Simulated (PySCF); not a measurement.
Structure from NMR data

An unknown has the formula C₅H₉NOSi. Its calculated NMR data are:

$^{1}$H NMR (400 MHz, computed): δ 7.14 (d, 1H), 5.29 (br, 1H), 4.91 (m, 1H), 4.58 (br, 1H), 4.57 (m, 1H), 2.19 (m, 1H), 1.32 (d, 3H).

$^{13}$C{$^{1}$H} NMR (computed): δ 166.1 (CH), 165.3 (C), 150.1 (C), 27.3 (CH), 19.7 (CH3).

- geometry from GFN2-xTB
- GIAO PBE0/pcSseg-1 shieldings
- code: PySCF 2.14
- equivalent nuclei averaged, no solvent, single conformer, no relativistic terms

Chemical shifts δ = σref − σ; TMS for $^{1}$H (σref 31.72) and $^{13}$C (σref 186.93), all at this level.

Q: Choose the structure that fits.
A. C[C@@H]1C=C(C(N)=O)[SiH2]1
B. O=C1CC=C([SiH3])CN1
C. N#C[C@@H]1C[SiH2]CCO1

A: A. 

- The formula gives 3 degrees of unsaturation (1 ring in the answer).
- 5 carbon signals for 5 carbons: no two carbons are equivalent.
- Carbon types of the structure: 2 × C, 2 × CH, 1 × CH3, leaving 4 H on heteroatoms.
- δC 166.1: β carbon of a C=C–C=O unit; conjugation with the carbonyl draws π density from the β position.
- δC 165.3: amide carbonyl carbon; lone-pair donation from the attached heteroatom keeps it upfield of a ketone carbonyl.
- δC 150.1: α carbon of a C=C–C=O unit; as expected for a trigonal carbon in a double bond.
- δH 5.29, 4.58: hydrogen on an amide-type nitrogen; exchangeable, gas-phase position.
- δH 2.19: hydrogen on an allylic sp3 CH bonded to Si; allylic position.

The others: N#C[C@@H]1C[SiH2]CCO1 would give 9 signals for carbon-bound and other non-exchanging H, not 5; O=C1CC=C([SiH3])CN1 would give 4 signals for carbon-bound and other non-exchanging H, not 5.

OH/NH shifts are gas-phase values; hydrogen bonding in solution moves them, usually downfield. Rotation about the amide-type C–N bond is slow at room temperature, so the two groups on nitrogen are listed apart. Shifts are as computed. Against solution values, carbons near 30 ppm lie about +3 ppm off and those near 130 ppm about +5 ppm. Of 1309 compounds with measured shifts, 239 miss one by over three times the rms of a fit or turn the order of signals round; such compounds aren't used in these exercises. The C=O carbon of an acid or of an amide with N–H lies up to 10 ppm further downfield in solution, through hydrogen bonding that the calculation lacks. Multiplicities follow the n + 1 count of equivalent neighbours, as no J values were calculated; m marks all less simple cases, F and P coupling included.

Cost: 3 timed runs behind this (PBE0/pcSseg-1 NMR shielding; inputs of 17 atoms) took 33 to 67 s of wall time each, on one thread of Arm Neoverse N1 or Arm Neoverse V1. The hosts were shared, so the times are rough.
